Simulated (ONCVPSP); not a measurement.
**Rb (Z = 37): ONCV pseudisation with PBE, non-relativistic reference atom.**

The input file (ONCVPSP 4.0.1):

```
# ATOM AND REFERENCE CONFIGURATION
# atsym  z   nc   nv     iexc    psfile
  Rb 37.00    6    4        4      upf
#
#   n    l    f
    1    0    2.00
    2    0    2.00
    2    1    6.00
    3    0    2.00
    3    1    6.00
    3    2   10.00
    4    0    2.00
    4    1    6.00
    5    0    0.75
    5    1    0.25
#
# PSEUDOPOTENTIAL AND OPTIMIZATION
# lmax
    3
#
#   l,   rc,      ep,       ncon, nbas, qcut
    0    2.70    0.00    4    7    4.50
    1    2.90    0.00    4    7    4.10
    2    2.55    0.05    4    8    3.80
    3    2.55    0.03    3    7    4.50
#
# LOCAL POTENTIAL
# lloc, lpopt,  rc(5),   dvloc0
    2    5    2.55    0.00
#
# VANDERBILT-KLEINMAN-BYLANDER PROJECTORs
# l, nproj, debl
    0    3    2.00
    1    2    2.70
    2    0    2.60
    3    2    0.40
#
# MODEL CORE CHARGE
# icmod, fcfact, rcfact
    2    0.60    0.75
#
# LOG DERIVATIVE ANALYSIS
# epsh1, epsh2, depsh
   -3.00    5.00    0.02
#
# OUTPUT GRID
# rlmax, drl
    6.00    0.01
#
# TEST CONFIGURATIONS
# ncnf
    4
# nvcnf
#   n    l    f
    4
    4    0    2.00
    4    1    6.00
    5    0    1.00
    5    1    0.00
#
    4
    4    0    2.00
    4    1    6.00
    5    0    0.00
    5    1    0.00
#
    4
    4    0    2.00
    4    1    6.00
    5    0    0.50
    5    1    0.00
#
    4
    4    0    2.00
    4    1    6.00
    5    0    0.00
    5    1    1.00
#
```

Command:

```bash
oncvpspnr.x < Rb.dat > Rb.out
```

Output (shortened: citation, most of the input echo, consistency checks and plot data are left out):

```
ONCVPSP  (Optimized Norm-Conservinng Vanderbilt PSeudopotential)
scalar-relativistic version 4.0.1

#   n    l    f        energy (Ha)
    1    0    2.00    -5.4180580E+02
    2    0    2.00    -7.1397261E+01
    2    1    6.00    -6.4826528E+01
    3    0    2.00    -1.0561832E+01
    3    1    6.00    -8.1909836E+00
    3    2   10.00    -3.9194572E+00
    4    0    2.00    -1.1456898E+00
    4    1    6.00    -6.0233544E-01
    5    0    0.75    -8.7242930E-02
    5    1    0.25    -3.4478892E-02

Reference configufation results
  iterations    26
  all-electron total energy (Ha)   -2.93970566D+03

Begin loop to  construct optimized pseudo wave functions
and semi-local pseudopoentials for all angular momenta

   Wellstate for l =  0  n =  7
     eigenvalue =   1.9128
     asymptotic potential =   2.4128
     half-point radius =  4.9947

Calculating optimized projector #   1

 for l=   0

    Fraction of norm inside rc  0.973359
    Optimizing pswf for qcut=   4.50 a_B^-1,  ecut=  10.10 Ha
    Residual kinetic energy error=  6.78D-07 Ha

    Energy error per electron        Cutoff
         Ha          eV             Ha
         0.01000     0.27211        2.26
         0.00100     0.02721        4.31
         0.00010     0.00272        7.08
         0.00001     0.00027        8.61

Calculating optimized projector #   2

 for l=   0

    Fraction of norm inside rc  0.058218
    Optimizing pswf for qcut=   4.50 a_B^-1,  ecut=  10.10 Ha
    Residual kinetic energy error=  2.03D-06 Ha

    Energy error per electron        Cutoff
         Ha          eV             Ha
         0.01000     0.27211        1.50
         0.00100     0.02721        2.80
         0.00010     0.00272        6.98
         0.00001     0.00027        8.94

Calculating optimized projector #   3

 for l=   0

    Fraction of norm inside rc  0.169964
    Optimizing pswf for qcut=   4.50 a_B^-1,  ecut=  10.10 Ha
    Residual kinetic energy error=  2.97D-04 Ha

    Energy error per electron        Cutoff
         Ha          eV             Ha
         0.01000     0.27211        5.66
         0.00100     0.02721        8.62
         0.00010     0.00272       13.56
         0.00001     0.00027       26.70

Calculating optimized projector #   1

 for l=   1

    Fraction of norm inside rc  0.941887
    Optimizing pswf for qcut=   4.10 a_B^-1,  ecut=   8.39 Ha
    Residual kinetic energy error=  1.10D-05 Ha

    Energy error per electron        Cutoff
         Ha          eV             Ha
         0.01000     0.27211        4.64
         0.00100     0.02721        6.18
         0.00010     0.00272        7.27
         0.00001     0.00027        9.39

Calculating optimized projector #   2

 for l=   1

    Fraction of norm inside rc  0.020942
    Optimizing pswf for qcut=   4.10 a_B^-1,  ecut=   8.39 Ha
    Residual kinetic energy error=  8.09D-07 Ha

    Energy error per electron        Cutoff
         Ha          eV             Ha
         0.01000     0.27211        2.27
         0.00100     0.02721        4.25
         0.00010     0.00272        5.95
         0.00001     0.00027        7.16

   Wellstate for l =  2  n =  4
     eigenvalue =   0.0500
     asymptotic potential =   0.5500
     half-point radius =  7.1997

Calculating optimized projector #   1

 for l=   2

    Fraction of norm inside rc  0.348989
    Optimizing pswf for qcut=   3.80 a_B^-1,  ecut=   7.24 Ha
    Residual kinetic energy error=  5.15D-04 Ha

    Energy error per electron        Cutoff
         Ha          eV             Ha
         0.01000     0.27211        4.65
         0.00100     0.02721        6.78
         0.00010     0.00272       18.88
         0.00001     0.00027       34.92

   Wellstate for l =  3  n =  4
     eigenvalue =   0.0300
     asymptotic potential =   0.5300
     half-point radius = 54.5447

   Wellstate for l =  3  n =  5
     eigenvalue =   0.4300
     asymptotic potential =   0.9300
     half-point radius = 10.7545

Calculating optimized projector #   1

 for l=   3

    Fraction of norm inside rc  0.000030
    Optimizing pswf for qcut=   4.49 a_B^-1,  ecut=  10.10 Ha
    Residual kinetic energy error=  1.07D-08 Ha

    Energy error per electron        Cutoff
         Ha          eV             Ha
         0.01000     0.27211        0.03
         0.00100     0.02721        0.18
         0.00010     0.00272        0.40
         0.00001     0.00027        1.26

Calculating optimized projector #   2

 for l=   3

    Fraction of norm inside rc  0.037436
    Optimizing pswf for qcut=   4.49 a_B^-1,  ecut=  10.10 Ha
    Residual kinetic energy error=  8.57D-06 Ha

    Energy error per electron        Cutoff
         Ha          eV             Ha
         0.01000     0.27211        2.14
         0.00100     0.02721        5.22
         0.00010     0.00272        7.96
         0.00001     0.00027        9.95

Construct Vanderbilt / Kleinmman-Bylander projectors

B matrix Hermiticity error, ll=   0
   1   2    1.8606E-09
   1   3    1.1282E-08
   2   3   -5.3164E-09

  Orthonormal projector coefficients  2.2228E+00  8.1485E-01 -4.6477E-01

B matrix Hermiticity error, ll=   1
   1   2   -3.4533E-10

  Orthonormal projector coefficients -1.6122E+00  8.6042E-01

B matrix Hermiticity error, ll=   3
   1   2   -3.2649E-13

  Orthonormal projector coefficients -8.7954E-01 -2.1257E-01

Model core correction analysis
  based on d2Exc/dn_idn_j

d2excae - all-electron derivatives

   -3.072320D-02   -2.656532D-02   -1.668319D-03   -6.655930D-04
   -2.656545D-02   -2.556972D-02   -2.739449D-03   -7.571475D-04
   -1.667210D-03   -2.735944D-03   -3.240649D-02   -2.640988D-02
   -6.652643D-04   -7.549518D-04   -2.632779D-02   -3.492980D-02

d2excps - pseudofunction derivatives with no core correction

   -3.962828D-02   -2.840631D-02   -2.299216D-03   -7.733834D-04
   -2.840673D-02   -2.726617D-02   -2.875077D-03   -8.229448D-04
   -2.298756D-03   -2.871592D-03   -3.244011D-02   -2.641518D-02
   -7.730819D-04   -8.207559D-04   -2.633308D-02   -3.493231D-02

rms 2nd derivative error    2.369399E-03

amplitude prefactor, scale prefactor
   18.9132    1.0858

d2excps - pseudofunction derivatives with core correction

   -2.668963D-02   -2.448872D-02   -1.509018D-03   -6.180034D-04
   -2.448852D-02   -2.604420D-02   -2.615586D-03   -7.647880D-04
   -1.507893D-03   -2.612081D-03   -3.239312D-02   -2.640552D-02
   -6.176659D-04   -7.625946D-04   -2.632342D-02   -3.492990D-02

rms 2nd derivative error    1.255166E-03

Pseudoatom total energy  -24.322093

Diagnostic tests using Vanderbilt-Kleinman-Bylander pseudopotentials
  1 or more projectors used as specified by nproj input data

   l    rcore       rmatch      e in        delta e   norm test  slope test

   0   2.7117330   2.7940671  -1.1456898   0.0000000   1.0000002   1.0000002
   0   2.7117330   2.7940671  -0.0872429   0.0000000   1.0000000   1.0000000
   0   2.7117330   2.7940671   1.9127571   0.0000000   0.9999999   0.9999999

   1   2.9135515   3.0020132  -0.6023354  -0.0000000   0.9999999   0.9999999
   1   2.9135515   3.0020132  -0.0344789   0.0000000   1.0000000   1.0000000

   2   2.5542719   2.6318251   0.0500000  -0.0000000   1.0000000   1.0000000

   3   2.5542719   2.6318251   0.0300000  -0.0000456   0.9999863   0.9999863
   3   2.5542719   2.6318251   0.4300000  -0.0000328   0.9999817   0.9999817

 Testing for bound ghosts
   n   l    E NL Schr. Eq   E Basis Diag.   E Cutoff

   1   0       -1.145690       -1.145686     36.01
   2   0       -0.087243       -0.063271     36.01

   2   1       -0.602335       -0.602078     26.40
   3   1       -0.034479        0.010332     26.40

 Testing for highly-localized positive-energy ghosts
       l    <radius>/rc     E Basis Diag.   E Cutoff

Test configuration 0

   n   l     f        eae           eps        diff
   1   0  2.0000 -541.80580482
   2   0  2.0000  -71.39726135
   2   1  6.0000  -64.82652795
   3   0  2.0000  -10.56183227
   3   1  6.0000   -8.19098361
   3   2 10.0000   -3.91945719
   4   0  2.0000   -1.14568977   -1.14568974    3.77D-08
   4   1  6.0000   -0.60233544   -0.60233546   -2.03D-08
   5   0  0.7500   -0.08724293   -0.08724293    0.00D+00
   5   1  0.2500   -0.03447889   -0.03447889    0.00D+00

    Total energies and differences
      AE_ref= -2.93970566D+03  AE_tst= -2.93970566D+03  dif=  0.00D+00
      PS_ref= -2.43220925D+01  PS_tst= -2.43220925D+01  dif= -6.04D-14
      PSP excitation error=  6.04D-14

Test configuration 1

   n   l     f        eae           eps        diff
   1   0  2.0000 -541.79275475
   2   0  2.0000  -71.38420301
   2   1  6.0000  -64.81347761
   3   0  2.0000  -10.54876676
   3   1  6.0000   -8.17792095
   3   2 10.0000   -3.90639824
   4   0  2.0000   -1.13274579   -1.13265799    8.78D-05
   4   1  6.0000   -0.58961249   -0.58960070    1.18D-05
   5   0  1.0000   -0.08084580   -0.08084352    2.27D-06

    Total energies and differences
      AE_ref= -2.93970566D+03  AE_tst= -2.93971877D+03  dif= -1.31D-02
      PS_ref= -2.43220925D+01  PS_tst= -2.43352056D+01  dif= -1.31D-02
      PSP excitation error= -2.57D-07

Test configuration 2

   n   l     f        eae           eps        diff
   1   0  2.0000 -542.00248474
   2   0  2.0000  -71.59376470
   2   1  6.0000  -65.02303330
   3   0  2.0000  -10.75816880
   3   1  6.0000   -8.38730810
   3   2 10.0000   -4.11575533
   4   0  2.0000   -1.34044921   -1.34083525   -3.86D-04
   4   1  6.0000   -0.79561205   -0.79566665   -5.46D-05

    Total energies and differences
      AE_ref= -2.93970566D+03  AE_tst= -2.93956868D+03  dif=  1.37D-01
      PS_ref= -2.43220925D+01  PS_tst= -2.41851114D+01  dif=  1.37D-01
      PSP excitation error= -7.86D-06

Test configuration 3

   n   l     f        eae           eps        diff
   1   0  2.0000 -541.88985088
   2   0  2.0000  -71.48122854
   2   1  6.0000  -64.91050268
   3   0  2.0000  -10.64572603
   3   1  6.0000   -8.27487486
   3   2 10.0000   -4.00334053
   4   0  2.0000   -1.22906379   -1.22914290   -7.91D-05
   4   1  6.0000   -0.68536805   -0.68537254   -4.48D-06
   5   0  0.5000   -0.14893376   -0.14893760   -3.84D-06

    Total energies and differences
      AE_ref= -2.93970566D+03  AE_tst= -2.93966166D+03  dif=  4.40D-02
      PS_ref= -2.43220925D+01  PS_tst= -2.42781001D+01  dif=  4.40D-02
      PSP excitation error= -3.27D-07

Test configuration 4

   n   l     f        eae           eps        diff
   1   0  2.0000 -541.84334714
   2   0  2.0000  -71.43483281
   2   1  6.0000  -64.86407274
   3   0  2.0000  -10.59942874
   3   1  6.0000   -8.22857074
   3   2 10.0000   -3.95703235
   4   0  2.0000   -1.18283170   -1.18312828   -2.97D-04
   4   1  6.0000   -0.63871850   -0.63876723   -4.87D-05
   5   1  1.0000   -0.04940719   -0.04940787   -6.87D-07

    Total energies and differences
      AE_ref= -2.93970566D+03  AE_tst= -2.93966540D+03  dif=  4.03D-02
      PS_ref= -2.43220925D+01  PS_tst= -2.42818325D+01  dif=  4.03D-02
      PSP excitation error= -4.89D-06
```

oncvpspnr.x prints “scalar-relativistic version” in its banner although the run is non-relativistic.

The run took about 9.6 s on one core of a shared server CPU.
